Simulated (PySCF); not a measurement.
Isomers of C3H3Cl2FSi, one GFN2-xTB conformer each. Single-point energies are computed at PBE0/pcSseg-1 (PySCF, gas phase, no added dispersion term), electronic only.

Question: Rank them by PBE0/pcSseg-1 energy, lowest first (kJ/mol).
A. `[F:1][C@@H:2]1[CH:3]=[C:4]1[SiH:5]([Cl:6])[Cl:7]` with C3–C4–Si5–Cl6 -4°
B. `CC#C[Si](F)(Cl)Cl`
C. `F[C@H](Cl)C#C[SiH2]Cl`
D. `FC(Cl)(Cl)C#C[SiH3]`
E. `[CH:1]#[C:2][SiH2:3][C:4]([F:5])([Cl:6])[Cl:7]` with C2–Si3–C4–F5 180°
F. `[CH:1]#[C:2][Si@H:3]([F:4])[CH:5]([Cl:6])[Cl:7]` with C2–Si3–C5–Cl6 -59°

Answer: B (0.0), A (261.0), F (339.1), C (385.5), E (534.2), D (548.7).

As drawn, the lowest has an Si–F bond, which the highest lacks. GFN2-xTB itself gives, in the same order: 0.0, 218.3, 283.9, 275.7, 440.0, 404.1. Both levels put the same isomer lowest; measured from each level's own lowest isomer, the values differ by up to 144.6 kJ/mol (FC(Cl)(Cl)C#C[SiH3]: 404.1 against 548.7).

Which frontier levels, dipoles and rotational constants go with these structures?

| SMILES | HOMO (eV, PBE0/pcSseg-1) | LUMO (eV) | dipole (D) | A, B, C (MHz) |
| --- | --- | --- | --- | --- |
| CC#C[Si](F)(Cl)Cl | -8.42 | -0.59 | 3.56 | 1800, 890.5, 744.3 |
| F[C@@H]1C=C1[SiH](Cl)Cl | -8.32 | -1.46 | 1.05 | 2052, 876.3, 687.6 |
| C#C[Si@H](F)C(Cl)Cl | -8.41 | -1.02 | 2.39 | 1881, 1101, 726.9 |
| F[C@H](Cl)C#C[SiH2]Cl | -8.68 | -1.27 | 1.05 | 3558, 456.0, 442.8 |
| C#C[SiH2]C(F)(Cl)Cl | -8.57 | -0.96 | 2.52 | 1804, 1090, 1045 |
| FC(Cl)(Cl)C#C[SiH3] | -8.62 | -1.32 | 2.71 | 2284, 687.4, 617.3 |

Timing: 6 timed runs behind this (PBE0/pcSseg-1 NMR shielding; inputs of 10 atoms) took 18 to 34 s of wall time each (median 32 s), on one thread of Arm Neoverse N1 or Arm Neoverse V1. The hosts were shared, so the times are rough.
